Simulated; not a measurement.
Gas-phase electronic energies from the program, PBE0-D4/def2-TZVP geometries. CCSD(T)/CBS is the MP2 limit (def2-TZVPP, def2-QZVPP) plus CCSD(T) − MP2 in def2-TZVPP, frozen cores. This one scheme is used for every species. DFT in def2-TZVPP. Each species was taken in one conformer, which may not be the lowest.

`C[O][Al]([OH])[O][SiH3]` + `O[SiH2]S[SiH2]Cl` → `CO[SiH2]S[SiH2]Cl` + `[OH][Al]([OH])[O][SiH3]`  (substitution at a C–O bond)

`C[O][Al]([OH])[O][SiH3]`:

Z-matrix (Å, degrees):
```
C
O 1 1.399
H 1 1.095 2 110.0
H 1 1.096 2 112.5 3 120.6
H 1 1.095 2 110.0 3 -118.8
Al 2 1.677 1 134.1 3 -120.6
O 6 1.675 2 120.8 1 -0.0
O 6 1.686 2 120.2 1 180.0
Si 7 1.623 6 164.7 2 -179.9
H 8 0.956 6 121.9 2 0.2
H 9 1.487 7 109.6 6 -177.9
H 9 1.488 7 110.6 6 -58.2
H 9 1.487 7 110.5 6 62.3
```

`O[SiH2]S[SiH2]Cl`:

Z-matrix (Å, degrees):
```
Si
S 1 2.145
O 1 1.638 2 112.0
H 1 1.483 2 103.8 3 122.9
H 1 1.478 2 111.1 3 -117.2
Si 2 2.121 1 97.5 3 47.5
H 3 0.959 1 118.5 2 44.2
Cl 6 2.059 2 111.6 1 -83.8
H 6 1.479 2 110.9 1 35.8
H 6 1.477 2 107.5 1 158.9
```

`CO[SiH2]S[SiH2]Cl`:

Z-matrix (Å, degrees):
```
C
O 1 1.411
H 1 1.092 2 108.8
H 1 1.093 2 109.8 3 119.0
H 1 1.095 2 111.9 3 -120.4
Si 2 1.630 1 126.8 3 129.6
S 6 2.148 2 112.6 1 108.0
H 6 1.484 2 109.1 1 -14.4
H 6 1.479 2 109.7 1 -137.3
Si 7 2.115 6 99.6 2 -45.0
Cl 10 2.060 7 112.2 6 -55.3
H 10 1.478 7 106.8 6 -173.9
H 10 1.478 7 112.0 6 63.9
```

`[OH][Al]([OH])[O][SiH3]`:

Z-matrix (Å, degrees):
```
Si
O 1 1.624
H 1 1.487 2 110.4
H 1 1.487 2 109.5 3 -119.6
H 1 1.487 2 110.7 3 120.6
Al 2 1.675 1 162.6 3 -69.6
O 6 1.688 2 121.6 1 179.7
O 6 1.685 2 118.9 1 -0.3
H 7 0.955 6 123.0 2 0.0
H 8 0.956 6 122.0 2 -179.9
```

```
         level  ΔE (eV)
     r2SCAN-D4     0.00
CCSD/CBS(def2)    -0.02
```

What does CCSD(T)/CBS give? (Estimate.)

Computed: -0.03 eV. The listed levels differ from it by 0.03, 0.01 eV.

Largest T1 diagnostic among the species: 0.012.

In def2-TZVPP, CCSD(T) changes the Hartree–Fock value by −0.07 eV (the triples alone add −0.01 eV) and MP2 changes it by −0.08 eV. The D4 term adds −0.05 eV with B3LYP and −0.03 eV with PBE0; it sums over pairs of atoms, weighted by their polarisabilities, and B3LYP, whose exchange is more repulsive, gets the larger term.

B3LYP here is the variant with VWN-RPA as its local correlation; programs differ in this.

CCSD(T)/CBS has its own doubt, a few kJ/mol and more with outer-core shells, so smaller differences from it don't rank the levels.

Wall-clock times of runs on species here (10 to 13 atoms): PBE0-D4/def2-TZVPP single point (4 runs), 2.9 to 6.5 s each on 2 threads, plus one NVIDIA H100 GPU for 2 of the runs; r2SCAN-D4/def2-TZVPP single point (4 runs), 3.3 to 8 s each on 2 threads, plus one NVIDIA H100 GPU for 2 of the runs; MP2/def2-QZVPP single point (3 runs), 3.4 to 6 s each on one NVIDIA H100 GPU, with 2 threads; CCSD(T)/def2-QZVPP single point, 27 s on one NVIDIA H100 GPU, with 2 threads; PBE0-D4/def2-TZVP relaxation (4 runs), 13 s to 2.7 min each on one NVIDIA H100 GPU, with 2 threads; PBE0-D4/def2-TZVP vibrational analysis, 93 s on one NVIDIA H100 GPU, with 2 threads. The processor was AMD EPYC 7R13. The hosts and some GPUs were shared, so the times are rough. The program was a development build.
